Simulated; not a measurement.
Reactions of C$_{3}$H$_{5}$NO$_{2}$, SMILES `CN=C(O)C=O`.

Program: an electronic-structure code. Geometries: PBE0-D4/def2-TZVP. ΔE: electronic, gas phase. CCSD(T)/CBS adds triple-zeta CCSD(T) − MP2 to the extrapolated MP2 energy (def2 sets, frozen cores). This one scheme is used for every species, atoms too. Double bonds are as drawn, so ΔE can hold a change between cis and trans. Functionals use def2-TZVPP. Open shells (•) are unrestricted, without spin–orbit coupling. Spin–orbit coupling would lower the free atoms: a little for C, O. One conformer a species, not always the lowest.

| reaction | MP2/CBS(def2) (eV) | r2SCAN-D4 (eV) | B2PLYP (eV) | ωB97X-V (eV) |
| --- | --- | --- | --- | --- |
| `C/N=C(/O)C=O` + `COCO` → `COCOC=O` + `C/N=C/O` | -0.52 | -0.62 | -0.60 | -0.60 |
| `C/N=C(/O)C=O` + H–F → `C/N=C(/O)F` + `C=O` | 0.47 | 0.24 | 0.25 | 0.20 |
| `C/N=C(/O)C=O` → 3 C• + 5 H• + N• + 2 O• | 49.08 | 47.96 | 47.39 | 47.89 |
| `C/N=C(/O)C=O` + `OB(O)S` → `O=COB(O)S` + `C/N=C/O` | -0.41 | -0.51 | -0.50 | -0.51 |
| `C/N=C(/O)C=O` + H₂ → `C/N=C/O` + `C=O` | -0.34 | -0.29 | -0.43 | -0.38 |

Task: Give the CCSD(T)/CBS values in the same order. (Estimate.)

Result: The calculation gave: -0.52, 0.38, 47.68, -0.43, -0.39 eV.

Largest T1 diagnostic: 0.015, for `O=COB(O)S`.

Wall-clock times of runs on species here (2 to 12 atoms): PBE0-D4/def2-TZVPP single point (10 runs), 0.05 to 3.5 s each; PBE0-D4/def2-TZVP vibrational analysis (8 runs), 0.15 s to 3.2 min each. They ran on 2 to 4 threads of various AMD EPYC, Arm Neoverse and Intel Xeon processors (where recorded). Some hosts were shared, so the times are rough. The program was a development build.
